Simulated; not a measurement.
The gradient vanishes at this geometry of [diphosphane]+ (point group D2h).

```xyz
6

P     -1.0314     0.0000     0.0000
P      1.0314     0.0000     0.0000
H     -1.7046     1.2318     0.0000
H     -1.7046    -1.2318     0.0000
H      1.7046    -1.2318     0.0000
H      1.7046     1.2318     0.0000
```
Charge +1, spin multiplicity 2.

Minimum or saddle, according to PBE/def2-TZVP, unrestricted?

Saddle of order 3, 825i, 773i, 376i cm⁻¹. Vibrational wavenumbers (cm⁻¹): 825i, 773i, 376i, 429, 584, 674, 898, 991, 2465, 2465, 2526, 2534. The lowest imaginary mode moves mainly H4, H3, H6, H5. Stepping along it and relaxing lowers the energy by 19.1 kcal/mol: the bonds are kept (that point against this one: P–P 2.13 against 2.06 Å; sorted bond angles differing by up to 14°; H–P–P–H torsions 0/115° against 0/180°), and the point group is then C2v (first-order saddle, 435i cm⁻¹). Further pushes lead 2.00 kcal/mol lower still, to a minimum (same bonds; C1). Another start of this set ends 9.22 kcal/mol lower than the final point (same bonds; that end against this one: sorted bond angles differing by up to 18°; H–P–P–H torsions 74/180° against 1/39/97/136°; C2h). At the final point <S²> = 0.75.
